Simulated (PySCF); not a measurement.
## Stationary points of AtH3

Computed with PBE0 in PySCF with At def2-TZVP with ECP60, H def2-TZVP; scalar-relativistic core potentials, no spin–orbit coupling; density-fitted integrals.

Relaxations began from a few typed shapes. The search is not exhaustive: other isomers or separated fragments can lie lower, and high-lying points may rest on an excited occupation.

(1) Order these stationary points by electronic energy, lowest first, in kJ/mol from the lowest minimum.
A. singlet D3h: At–H 1.953 Å (×3); H–At–H 120.0° (×3)
B. singlet C2v: At–H 1.707 Å, At–H 1.947 Å (×2); H–At–H 81.2° (×2), H–At–H 162.4°

(2) Which of them are minima?

## Answers

(1) B (0.0), A (84.0).

(2) By energy in kJ/mol, 0.0: minimum; 84.0: saddle point, 2 imaginary modes.

Counting electrons, astatine keeps 4 of its valence electrons outside its bonds, so the VSEPR class is AX3E2 and the expected shape is T-shaped (C2v), as computed.

For the lowest minimum: spin–orbit coupling, left out here, can matter for elements this heavy.

Of two timed runs behind this (inputs of 4 atoms), the shorter took 6 s of wall time and the longer 11 s, on 4 threads (processor not recorded).
